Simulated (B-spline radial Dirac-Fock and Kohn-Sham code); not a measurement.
## Magnetic form factor of the 5d shell of Cf²⁶⁺

System: Cf²⁶⁺, configuration [Xe] 4f14 5d4.

The run's input, task.json:

```json
{"items": [{
  "Z": 98,
  "q": 26,
  "cfg": [[1, 0, 2], [2, 0, 2], [2, 1, 6], [3, 0, 2], [3, 1, 6], [3, 2, 10], [4, 0, 2], [4, 1, 6], [4, 2, 10], [4, 3, 14], [5, 0, 2], [5, 1, 6], [5, 2, 4]],
  "A": 251,
  "rrms": 5.8435,
  "do": ["scatter"],
  "s": [0.0, 0.05, 0.1, 0.15, 0.2, 0.25, 0.3, 0.35, 0.4, 0.45, 0.5, 0.6, 0.7, 0.8, 0.9, 1.0, 1.1, 1.2, 1.4, 1.6, 1.8, 2.0, 2.5, 3.0, 3.5, 4.0, 5.0, 6.0],
  "pz": [0, 0.1, 0.2, 0.3, 0.4, 0.5, 0.6, 0.8, 1.0, 1.2, 1.4, 1.6, 1.8, 2.0, 2.5, 3.0, 4.0, 5.0, 7.0, 10.0, 15.0, 20.0, 30.0, 40.0, 60.0, 100.0],
  "hv_scatter": [2000, 5000, 8047.8, 17479.3, 20000, 50000, 500000, 1000000]
}]}
```

Run with: `python xray_run.py task.json out`

Calculated with a radial atomic solver, using configuration-average Dirac-Fock orbitals. ⟨j_K⟩ is the integral of the 5d radial density with the spherical Bessel function j_K(4πsr), s = sin θ/λ.

```tsv
s (Å⁻¹)	⟨j0⟩	⟨j2⟩	⟨j4⟩
0	1.0000	0.0000	0.0000
0.05	0.9904	0.0038	0.0000
0.1	0.9622	0.0150	0.0001
0.15	0.9166	0.0329	0.0004
0.2	0.8557	0.0561	0.0012
0.25	0.7824	0.0833	0.0027
0.3	0.6999	0.1126	0.0054
0.35	0.6115	0.1422	0.0094
0.4	0.5207	0.1704	0.0149
0.45	0.4310	0.1955	0.0221
0.5	0.3451	0.2163	0.0309
0.6	0.1942	0.2411	0.0526
0.7	0.0810	0.2417	0.0773
0.8	0.0091	0.2204	0.1013
0.9	-0.0257	0.1834	0.1206
1	-0.0320	0.1386	0.1325
1.1	-0.0202	0.0935	0.1355
1.2	0.0002	0.0540	0.1298
1.4	0.0393	0.0029	0.0990
1.6	0.0560	-0.0111	0.0584
```

Radial moments of the shell: ⟨r²⟩ = 0.5216, ⟨r⁴⟩ = 0.3784, ⟨r⁶⟩ = 0.3504 in powers of bohr.
